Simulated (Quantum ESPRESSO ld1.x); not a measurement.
Species: U52+. Configuration: [Kr] 4d4.

Method: scalar-relativistic Kohn-Sham, LDA (Slater exchange, Perdew-Zunger correlation), spin-polarised, spherical densities, point nucleus; open shells are filled with parallel spins first; computed with ld1.x of Quantum ESPRESSO 7.5.

Energy parts (Ry):
total: -51956.540
kinetic: 61852.123
electron-nucleus: -123322.357
Hartree: 10206.611
exchange-correlation: -692.917

Orbitals (lengths in bohr, moments of r in powers of bohr; r(max) is where P^2 peaks):
orbital  occ.  eigenvalue (Ry)      <r^2>  <1/r>  r(max)
1s up       1         -8727.38  0.0002615  123.0  0.0081
1s down     1         -8727.36  0.0002615  123.0  0.0081
2s up       1         -1794.13   0.003904  28.97   0.048
2s down     1         -1793.70   0.003904  28.98   0.048
2p up       3         -1523.97   0.003492  24.16   0.041
2p down     3         -1523.59   0.003492  24.16   0.041
3s up       1         -595.962    0.02453  10.79   0.136
3s down     1         -595.662    0.02451  10.80   0.136
3p up       3         -520.493    0.02610  9.449   0.138
3p down     3         -520.170    0.02607  9.452   0.138
3d up       5         -457.029    0.02151  8.766   0.113
3d down     5         -456.623    0.02150  8.767   0.113
4s up       1         -274.265    0.09814  5.157   0.291
4s down     1         -273.252    0.09819  5.156   0.291
4p up       3         -246.713     0.1086  4.643   0.305
4p down     3         -245.720     0.1087  4.639   0.305
4d up       4         -221.574     0.1082  4.321   0.301
4d down     0         -220.575     0.1084  4.319   0.301

The highest occupied level is 4d up at -3014.7 eV. Spin moment in Bohr magnetons: 4. The density falls to 0.001 e/bohr^3 at r = 0.85 bohr. For comparison, the ionisation energy in NIST's Atomic Spectra Database is 3073 eV (theoretical). In exact Kohn-Sham theory the highest level is minus the ionisation energy; the functional's error, spin-orbit coupling or QED terms that a run lacks, the filling of open shells and the uncertainty of a tabulated value can all part the two. Summed over all electrons, <r^2> = 1.731 bohr^2, which gives a Langevin (diamagnetic) susceptibility term of -1.37 x 10^-6 cm^3/mol.

Beside tabulated values, note that scalar-relativistic runs lack spin-orbit coupling.

The run behind this needed 0.79 s (wall time) on one thread (processor not recorded).
